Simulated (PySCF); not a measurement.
C₃H₇Te, charge -1, singlet, geometry from GFN2-xTB of the parent state (a state made from the parent by changing its charge) (core potentials on Te) (in this run its highest filled SCF level lies above zero, so its values depend strongly on the basis, on diffuse functions most of all); B3LYP/def2-SV(P) in PySCF.

PySCF was given this input:
```python
from pyscf import gto, scf, dft

mol = gto.Mole()
mol.atom = '''
    C    -0.54726951   -2.22431895   -0.32990957
    C     0.30993647   -1.05550925   -0.77014277
    C     1.78522249   -1.34898327   -0.59090088
    Te   -0.26138041    0.77827485    0.27427746
    H    -0.38522490   -2.44076777    0.72425986
    H    -0.28838461   -3.11561118   -0.90206782
    H    -1.60396862   -2.01620318   -0.48132581
    H     0.11006761   -0.83577690   -1.81942273
    H     2.01166899   -1.54126340    0.45606238
    H     2.06418373   -2.23274127   -1.16530555
    H     2.39610245   -0.51505980   -0.92890881
'''
mol.basis = 'def2-sv(p)'
mol.ecp = {'Te': 'def2-sv(p)'}
mol.charge = -1
mol.verbose = 4
mol.build()

mf = dft.RKS(mol)
mf.xc = 'b3lyp'
mf.kernel()
mf.analyze()
```

What does PySCF print? Leave out banner, timings and long lists.


```
PySCF version 2.14.0

[INPUT] verbose = 4
[INPUT] num. atoms = 11
[INPUT] num. electrons = 50
[INPUT] charge = -1
[INPUT] spin (= nelec alpha-beta = 2S) = 0
[INPUT] symmetry False subgroup None
[INPUT] Mole.unit = angstrom
[INPUT] Symbol           X                Y                Z      unit          X                Y                Z       unit  Magmom
[INPUT]  1 C     -0.547269510000  -2.224318950000  -0.329909570000 AA   -1.034189490225  -4.203353629180  -0.623438733173 Bohr   0.0
[INPUT]  2 C      0.309936470000  -1.055509250000  -0.770142770000 AA    0.585695044314  -1.994623404445  -1.455358912114 Bohr   0.0
[INPUT]  3 C      1.785222490000  -1.348983270000  -0.590900880000 AA    3.373581577514  -2.549208926920  -1.116640829964 Bohr   0.0
[INPUT]  4 Te    -0.261380410000   0.778274850000   0.274277460000 AA   -0.493937389227   1.470726316137   0.518309281541 Bohr   0.0
[INPUT]  5 H     -0.385224900000  -2.440767770000   0.724259860000 AA   -0.727969557363  -4.612382618965   1.368652778416 Bohr   0.0
[INPUT]  6 H     -0.288384610000  -3.115611180000  -0.902067820000 AA   -0.544967931440  -5.887651840833  -1.704661125583 Bohr   0.0
[INPUT]  7 H     -1.603968620000  -2.016203180000  -0.481325810000 AA   -3.031061404197  -3.810071821677  -0.909573957584 Bohr   0.0
[INPUT]  8 H      0.110067610000  -0.835776900000  -1.819422730000 AA    0.207997638085  -1.579389442238  -3.438210664508 Bohr   0.0
[INPUT]  9 H      2.011668990000  -1.541263400000   0.456062380000 AA    3.801503444380  -2.912565711816   0.861832993917 Bohr   0.0
[INPUT] 10 H      2.064183730000  -2.232741270000  -1.165305550000 AA    3.900741920483  -4.219269507314  -2.202108340936 Bohr   0.0
[INPUT] 11 H      2.396102450000  -0.515059800000  -0.928908810000 AA    4.527977396899  -0.973321959773  -1.755383245596 Bohr   0.0

nuclear repulsion = 187.040099632285
number of shells = 42
number of NR pGTOs = 161
number of NR cGTOs = 82
basis = def2-sv(p)
ecp = {'Te': 'def2-sv(p)'}

******** <class 'pyscf.dft.rks.RKS'> ********
method = RKS
initial guess = minao
damping factor = 0
level_shift factor = 0
DIIS = <class 'pyscf.scf.diis.CDIIS'>
diis_start_cycle = 1
diis_space = 8
diis_damp = 0
SCF conv_tol = 1e-09
SCF conv_tol_grad = None
SCF max_cycles = 50
direct_scf = True
direct_scf_tol = 1e-13
XC library pyscf.dft.libxc version 7.1.2
    S. Lehtola, C. Steigemann, M. J. T. Oliveira, and M. A. L. Marques,  SoftwareX 7, 1–5 (2018)
XC functionals = b3lyp
    P. J. Stephens, F. J. Devlin, C. F. Chabalowski, and M. J. Frisch,  J. Phys. Chem. 98, 11623 (1994)
radial grids:
    Treutler-Ahlrichs [JCP 102, 346 (1995); DOI:10.1063/1.469408] (M4) radial grids

becke partition: Becke, JCP 88, 2547 (1988); DOI:10.1063/1.454033
pruning grids: <function nwchem_prune>
grids dens level: 3
symmetrized grids: False
atomic radii adjust function: <function treutler_atomic_radii_adjust>
small_rho_cutoff = 0
Set gradient conv threshold to 3.16228e-05
Initial guess from minao.
tot grids = 132968
init E= -358.939352118222
  HOMO = -0.680530923185309  LUMO = -0.584703533190677  gap/eV = 2.60760
cycle= 1 E= -384.348549009029  delta_E= -25.4  |g|= 2.91  |ddm|= 8.62
  HOMO = 0.227958564341428  LUMO = 0.238463999195508  gap/eV = 0.28587
cycle= 2 E= -378.038395932564  delta_E= 6.31  |g|=  3.8  |ddm|= 40.3
  HOMO = -0.0201646433797489  LUMO = 0.101435378303368  gap/eV = 3.30891
cycle= 3 E= -385.78794421999  delta_E= -7.75  |g|= 1.34  |ddm|= 39.9
  HOMO = -0.0075332601470011  LUMO = 0.140021202939089  gap/eV = 4.01516
cycle= 4 E= -386.467481855775  delta_E= -0.68  |g|= 0.598  |ddm|= 2.87
  HOMO = 0.0501895198580479  LUMO = 0.202663814348661  gap/eV = 4.14904
cycle= 5 E= -386.53619344372  delta_E= -0.0687  |g|= 0.35  |ddm|= 1.18
  HOMO = 0.0371869545744909  LUMO = 0.19459000712188  gap/eV = 4.28316
cycle= 6 E= -386.567366538607  delta_E= -0.0312  |g|= 0.108  |ddm|= 0.505
  HOMO = 0.0282796768687141  LUMO = 0.195938923476469  gap/eV = 4.56224
cycle= 7 E= -386.570594025517  delta_E= -0.00323  |g|= 0.0132  |ddm|= 0.181
  HOMO = 0.0282825815942091  LUMO = 0.196002594018561  gap/eV = 4.56389
cycle= 8 E= -386.57064464646  delta_E= -5.06e-05  |g|= 0.00273  |ddm|= 0.0173
  HOMO = 0.0286257590145697  LUMO = 0.196101698707325  gap/eV = 4.55725
cycle= 9 E= -386.570646989223  delta_E= -2.34e-06  |g|= 0.000584  |ddm|= 0.0051
  HOMO = 0.0287133329928578  LUMO = 0.196072337915755  gap/eV = 4.55407
cycle= 10 E= -386.57064715536  delta_E= -1.66e-07  |g|= 0.000142  |ddm|= 0.00228
  HOMO = 0.0286999236725902  LUMO = 0.196074677472199  gap/eV = 4.55450
cycle= 11 E= -386.570647163158  delta_E= -7.8e-09  |g|= 3.72e-05  |ddm|= 0.000348
  HOMO = 0.0286972778425699  LUMO = 0.196075192439471  gap/eV = 4.55459
cycle= 12 E= -386.57064716357  delta_E= -4.12e-10  |g|= 4.09e-06  |ddm|= 7.43e-05
  HOMO = 0.0286975383923897  LUMO = 0.196075616044144  gap/eV = 4.55459
Extra cycle  E= -386.57064716357  delta_E= -5.68e-13  |g|= 4.4e-06  |ddm|= 1.51e-05
converged SCF energy = -386.57064716357
**** SCF Summaries ****
Total Energy =                        -386.570647163570470
Nuclear Repulsion Energy =             187.040099632284750
One-electron Energy =                -1007.753542567632621
Two-electron Energy =                  434.142795771777344
Two-electron Coulomb Energy =          474.146132972743999
DFT Exchange-Correlation Energy =      -40.003337200966676
HOMO-LUMO gap [eV] =                     4.554589482267425
**** MO energy ****
MO #1   energy= -10.0163955822972  occ= 2
MO #2   energy= -10.0117518251896  occ= 2
MO #3   energy= -10.0117359277433  occ= 2
MO #4   energy= -5.982693861198    occ= 2
MO #5   energy= -4.12201436871862  occ= 2
MO #6   energy= -4.10847754046301  occ= 2
MO #7   energy= -4.10843801349383  occ= 2
MO #8   energy= -1.31727996967909  occ= 2
MO #9   energy= -1.31262916629065  occ= 2
MO #10  energy= -1.31262246322903  occ= 2
MO #11  energy= -1.30078453406908  occ= 2
MO #12  energy= -1.30078354516829  occ= 2
MO #13  energy= -0.615721728439418 occ= 2
MO #14  energy= -0.522901269152317 occ= 2
MO #15  energy= -0.417392303715806 occ= 2
MO #16  energy= -0.336284562074237 occ= 2
MO #17  energy= -0.292019121733587 occ= 2
MO #18  energy= -0.259899946975811 occ= 2
MO #19  energy= -0.249606615436722 occ= 2
MO #20  energy= -0.233649586284367 occ= 2
MO #21  energy= -0.184820281857356 occ= 2
MO #22  energy= -0.180557811548547 occ= 2
MO #23  energy= -0.0758260129287116 occ= 2
MO #24  energy= 0.0286348085792186 occ= 2
MO #25  energy= 0.0286975383923897 occ= 2
MO #26  energy= 0.196075616044144  occ= 0
MO #27  energy= 0.211342993581582  occ= 0
MO #28  energy= 0.251445239602112  occ= 0
MO #29  energy= 0.25674944299652   occ= 0
MO #30  energy= 0.274592684477797  occ= 0
MO #31  energy= 0.292404959393245  occ= 0
MO #32  energy= 0.298623010957458  occ= 0
MO #33  energy= 0.310358352506526  occ= 0

WARN: System has nonzero charge -1; the dipole moment is origin-dependent.
Location of origin: [0. 0. 0.]

Dipole moment(X, Y, Z, Debye):  0.67357, -2.07469, -0.93864
```
